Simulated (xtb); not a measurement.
xtb input:

```bash
xtb mol.xyz --gfn 2 --sp --chrg 0 --uhf 0
```
mol.xyz:
```
6

Bi     0.00000000    -0.00000000    -0.00000000
H     -0.00119215    -0.01758481     1.86604734
H      0.00119215     0.01758481    -1.86604734
H      1.79921888    -0.00095285     0.00114048
H     -0.89879359     1.55857681     0.01411314
H     -0.90042529    -1.55762396    -0.01525362
```

Q: Which total energy does the run end on?

A: -4.77001 Eh (GFN2-xTB).
